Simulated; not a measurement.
All-electron atom: Po29+ in [Kr] 4d10 4f9.

Calculated with a radial shooting solver on a logarithmic mesh with Libxc functionals: Dirac Kohn-Sham, BLYP, spin-unpolarised, spherical densities, finite nucleus; open shells fill j = l - 1/2 first; Fermi nuclear charge, rms radius 5.5628 fm.

Energy parts (eV):
part                       energy
total                  -594280.07
kinetic                 698924.75
electron-nucleus      -1456982.05
Hartree                 173890.47
exchange-correlation    -10113.23

Orbitals (lengths in bohr, moments of r in powers of bohr; <r^-3> diverges for s and p1/2; r(max) is where P^2 peaks):
| orbital | occ. | eigenvalue (eV) | <r^-3> | r(max) |
|---|---|---|---|---|
| 1s1/2 | 2 | -93982.69 | - | 0.009479 |
| 2s1/2 | 2 | -17710.75 | - | 0.05548 |
| 2p1/2 | 2 | -17070.76 | - | 0.04040 |
| 2p3/2 | 4 | -14612.89 | 25490 | 0.04834 |
| 3s1/2 | 2 | -4991.208 | - | 0.1560 |
| 3p1/2 | 2 | -4700.345 | - | 0.1451 |
| 3p3/2 | 4 | -4145.649 | 6113 | 0.1610 |
| 3d3/2 | 4 | -3668.369 | 1076 | 0.1248 |
| 3d5/2 | 6 | -3551.066 | 868.9 | 0.1291 |
| 4s1/2 | 2 | -1814.673 | - | 0.3458 |
| 4p1/2 | 2 | -1686.510 | - | 0.3422 |
| 4p3/2 | 4 | -1538.546 | 1656 | 0.3721 |
| 4d3/2 | 4 | -1329.691 | 274.6 | 0.3597 |
| 4d5/2 | 6 | -1300.739 | 218.0 | 0.3684 |
| 4f5/2 | 6 | -1032.425 | 53.53 | 0.3135 |
| 4f7/2 | 3 | -1024.854 | 50.91 | 0.3171 |
| 5s1/2 | 0 | -898.0476 | - | 0.6796 |
| 5p1/2 | 0 | -843.2431 | - | 0.6926 |
| 5p3/2 | 0 | -794.5814 | 558.1 | 0.7408 |

The highest occupied level is 4f7/2 at -1024.9 eV. The electron density at the nucleus is 3.213e+06 e/bohr^3. Summed over all electrons, <r^2> = 5.114 bohr^2, which gives a Langevin (diamagnetic) susceptibility term of -4.05 x 10^-6 cm^3/mol. For comparison, the ionisation energy in NIST's Atomic Spectra Database is 1060 eV (theoretical). In exact Kohn-Sham theory the highest level is minus the ionisation energy; the functional's error, spin-orbit coupling or QED terms that a run lacks, the filling of open shells and the uncertainty of a tabulated value can all part the two. The density falls to 0.001 e/bohr^3 at r = 1.20 bohr.

Beside tabulated values, note that spin-unpolarised runs miss the spin-polarisation part of the exchange energy of open shells.

Run time: the calculation behind this took 0.1 s of wall time on one thread (processor not recorded).
